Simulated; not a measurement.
Start from `CCCCBr` and change one atom or group to get `CCCCS`.

PBE0-D4/def2-TZVP geometries, multiplicity 1. Each molecule was computed in one conformer, which needn't be the lowest.

Scalar relativity is left out up to krypton.

| property | `CCCCBr` |
| --- | --- |
| LUMO energy (PBE/def2-TZVPP) / eV | -0.83 |
| size of the dipole moment (ωB97M-V/def2-TZVPP) / D | 2.09 |
| LUMO energy (B3LYP/def2-TZVPP) / eV | -0.08 |
| size of the dipole moment (PBE/def2-TZVPP) / D | 2.04 |
| LUMO energy (PBE0/def2-TZVPP) / eV | 0.21 |
| HOMO–LUMO gap (ωB97M-V/def2-TZVPP) / eV | 12.22 |

Question: What does the change do to each property? (Estimate.)

Answer: the program gave:
```
                                          property  `CCCCS`  shift
                 LUMO energy (PBE/def2-TZVPP) / eV    -0.38   0.45
size of the dipole moment (ωB97M-V/def2-TZVPP) / D     1.71  -0.38
               LUMO energy (B3LYP/def2-TZVPP) / eV     0.24   0.32
    size of the dipole moment (PBE/def2-TZVPP) / D     1.74  -0.30
                LUMO energy (PBE0/def2-TZVPP) / eV     0.54   0.33
           HOMO–LUMO gap (ωB97M-V/def2-TZVPP) / eV    11.18  -1.04
```

With PBE0 the HOMO rises by 1.05 eV and the LUMO rises by 0.33 eV, so the gap narrows by about 0.72 eV. PBE moves the HOMO by 1.01 eV and ωB97M-V by 1.07 eV. The zero-point energy changes by 23.1 kJ/mol with +3 modes. Dipoles are sizes alone; their direction can turn.

B3LYP here is the variant with VWN-RPA as its local correlation; programs differ in this.

Spin–orbit coupling is left out; it splits and shifts lone-pair levels of the heavy atoms by tenths of an eV.

Positive LUMOs are unbound, so they and the gaps depend on the basis.

Wall-clock times of runs on species here (14 to 15 atoms): PBE0-D4/def2-TZVPP single point (2 runs), 4.6 s each on 2 to 4 threads, plus one NVIDIA H100 GPU for one of the runs; PBE0-D4/def2-TZVP vibrational analysis (2 runs), 2.3 to 4.7 min each on 2 to 4 threads, plus one NVIDIA H100 GPU for one of the runs. They ran on AMD EPYC 7R13 or Arm Neoverse V1. The hosts and some GPUs were shared, so the times are rough. The program was a development build.
